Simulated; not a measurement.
One change: `C=N[SiH2][SiH2]O` becomes `B[SiH2][SiH2]O`.

PBE0-D4/def2-TZVP geometries, multiplicity 1. Each molecule was computed in one conformer, which needn't be the lowest.

| property | `C=N[SiH2][SiH2]O` |
| --- | --- |
| HOMO energy (PBE0/def2-TZVPP) / eV | -7.51 |
| LUMO energy (PBE0/def2-TZVPP) / eV | -1.29 |
| size of the dipole moment (ωB97M-V/def2-TZVPP) / D | 2.65 |
| HOMO–LUMO gap (PBE/def2-TZVPP) / eV | 3.75 |
| HOMO energy (B3LYP/def2-TZVPP) / eV | -7.30 |
| HOMO energy (ωB97M-V/def2-TZVPP) / eV | -9.83 |

Give the same properties after the change, and the shifts. (Estimate.)

Computed: 
```tsv
property	`B[SiH2][SiH2]O`	shift
HOMO energy (PBE0/def2-TZVPP) / eV	-7.63	-0.12
LUMO energy (PBE0/def2-TZVPP) / eV	-2.54	-1.25
size of the dipole moment (ωB97M-V/def2-TZVPP) / D	1.22	-1.43
HOMO–LUMO gap (PBE/def2-TZVPP) / eV	3.07	-0.68
HOMO energy (B3LYP/def2-TZVPP) / eV	-7.44	-0.14
HOMO energy (ωB97M-V/def2-TZVPP) / eV	-9.64	0.19
```

With PBE0 the HOMO falls by 0.12 eV and the LUMO falls by 1.25 eV, so the gap narrows by about 1.13 eV. PBE moves the HOMO by -0.40 eV and ωB97M-V by 0.19 eV. The zero-point energy changes by -30.3 kJ/mol with -3 modes. Dipoles are sizes alone; their direction can turn.

B3LYP here is the variant with VWN-RPA as its local correlation; programs differ in this.

Positive LUMOs are unbound, so they and the gaps depend on the basis.

Wall-clock times of runs on species here (11 to 12 atoms): PBE0-D4/def2-TZVPP single point (2 runs), 3.6 to 6 s each; B97M-V/def2-TZVPP single point (2 runs), 11 to 17 s each; PBE0-D4/def2-TZVP relaxation (2 runs), 44 to 84 s each; PBE0-D4/def2-TZVP vibrational analysis (2 runs), 3 to 3.8 min each. They ran on 2 to 4 threads of Arm Neoverse V1. The hosts were shared with other jobs. The program was a development build.
